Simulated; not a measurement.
Input and output for CH4BFGe (`[F][GeH]1[BH][CH2]1`).

```yaml
crystal:
  periodic: [false, false, false]
  atoms:
    - {symbol: F, position_ang: [-2.455845, 0.529257, 0.320511]}
    - {symbol: Ge, position_ang: [-0.887207, 0.737428, -0.215976]}
    - {symbol: B, position_ang: [0.612095, 0.302521, 0.835325]}
    - {symbol: C, position_ang: [0.931659, -0.626385, -0.155442]}
    - {symbol: H, position_ang: [-1.045710, 0.692859, -1.684915]}
    - {symbol: H, position_ang: [0.748420, 0.365688, 1.962761]}
    - {symbol: H, position_ang: [0.821492, -0.504493, -1.190154]}
    - {symbol: H, position_ang: [1.363608, -1.551595, 0.074418]}
basis:
  gaussian: {orbitals: def2-SVP}
total_charge: 1
magnetization: {spin_polarized: true, initial_magnetization: 1}
hamiltonian: {xc: {name: r2SCAN50}, dispersion: d3bj, pseudopotentials: {relativity: scalar}}
scf: {lower_state_search: light}
output: {forces: true}
```

```sh
$ dft run in.yaml --threads 2 --pin off --events-out ev --progress --plain --max-ram 4352MiB
```

Shortened log:

```
Warning: the engine holds no damping parameters fitted to this dispersion correction and functional, so the run takes those fitted to r2scan50 beside the three-body term, which d3bj leaves out (hamiltonian.dispersion, under Limitations)
Functional definition: r2SCAN50
933 factors; integrals over basis functions are off by at most 1.4e-3 eV
mean field evaluation 1: about -61446.8895 eV, gradient 4.8e1 eV
mean field evaluation 2: about -61442.3551 eV, gradient 6.2e1 eV
mean field evaluation 4: about -61456.5860 eV, gradient 2.8e0 eV
mean field evaluation 8: about -61456.7800 eV, gradient 4.6e-1 eV
mean field evaluation 16: about -61456.8009 eV, gradient 7.8e-3 eV
mean field -61456.80088997 eV, -2258.4957757907 hartree, gradient 4.4e-5 eV, S^2 0.773851; 0 other end points of the search recorded, 0 dependent functions left out
reference -61456.80089614 eV, -2258.4957760174 hartree; 28, 27 occupied and 66, 67 virtual orbitals, 933 factors
Total energy: -61456.84952629 eV, -2258.4975631424 hartree
Relativity: scalar
Atom 0 at    -2.455845     0.529257     0.320511 Å, force    -0.395707    -0.029367     0.425653 eV/Å
Atom 1 at    -0.887207     0.737428    -0.215976 Å, force    -2.992550     0.808264    -1.012740 eV/Å
Atom 2 at     0.612095     0.302521     0.835325 Å, force     0.315412     1.696038     2.727955 eV/Å
Atom 3 at     0.931659    -0.626385    -0.155442 Å, force     1.985328    -1.562432    -1.527161 eV/Å
Atom 4 at    -1.045710     0.692859    -1.684915 Å, force     0.139225     0.402804    -0.643853 eV/Å
Atom 5 at     0.748420     0.365688     1.962761 Å, force     0.523207     0.488665     1.307460 eV/Å
Atom 6 at     0.821492    -0.504493    -1.190154 Å, force     0.239877     0.197500    -1.816571 eV/Å
Atom 7 at     1.363608    -1.551595     0.074418 Å, force     0.185208    -2.001472     0.539257 eV/Å
Dipole moment:     0.973354    -0.138836    -0.248374 e Å
```

It took 6.5 s on 2 threads of an Arm Neoverse V2 on a shared host, with 0.3 GiB of host memory at the peak.
